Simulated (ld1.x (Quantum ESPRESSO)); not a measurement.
## Mn (Z = 25): excitation energies, all-electron against ultrasoft

| Item | Value |
| --- | --- |
| Element | manganese |
| Generator | ld1.x (Quantum ESPRESSO) 7.5 |
| Type | ultrasoft |
| Functional | PBE |
| Relativity | scalar-relativistic |
| Frozen core | [Ne] |
| Valence charge | 15 |
| Reference configuration | 3s2 3p6 3d5 4s1.75 4p0 (charge +0.25) |
| Partial waves | 3s (bound): rcut 1.15, rcutus 1.30 bohr; 4s (bound): rcut 1.15, rcutus 1.30 bohr; 3p (bound): rcut 1.25, rcutus 1.35 bohr; 4p (bound, empty): rcut 1.25, rcutus 1.35 bohr; 3d (bound): rcut 1.55, rcutus 2.10 bohr; 3d channel at 0.6 Ry: rcut 1.55, rcutus 2.10 bohr |
| Local potential | all-electron potential smoothed inside 1.40 bohr (lloc = -1) |
| Core correction | Bessel-smoothed model core inside 1.30 bohr |
| Augmentation charge | PSQ, inside the norm-conserving radii |

Energies are relative to the spin-unpolarised reference configuration 3s2 3p6 3d5 4s1.75 4p0; without spin polarisation the order of configurations can differ from experiment. Not all tests gave a result: test run stopped at test 4 of 7 (negative rho).

Its overlap operator is not positive definite in a basis up to 400 Ry (lowest eigenvalue s -0.07), so the file is unfit for use: the generalised eigenproblem breaks down once the basis is large enough, and its test numbers describe a broken file.

| valence configuration | charge | ΔE all-electron (eV) | error AE − PS (meV) |
| --- | --- | --- | --- |
| 3s2 3p6 3d5 4s2 4p0 | 0 | -1.476 | 0.0 |
| 3s2 3p6 3d5 4s1 4p0 | +1 | 6.940 | -2.7 |
| 3s2 3p6 3d5 4s0 4p0 | +2 | 22.539 | -27 |

Levels in the configuration 3s2 3p6 3d5 4s0 4p0:

```json
{"level": "3s", "all-electron (eV)": "-103.702", "pseudo (eV)": "-103.748"}
{"level": "3p", "all-electron (eV)": "-72.429", "pseudo (eV)": "-72.466"}
{"level": "3d", "all-electron (eV)": "-24.318", "pseudo (eV)": "-24.375"}
```

The ghost test of this file was not conclusive.

Time and hardware: the calculation behind this took 2.1 s (wall time) on one thread (processor not recorded).
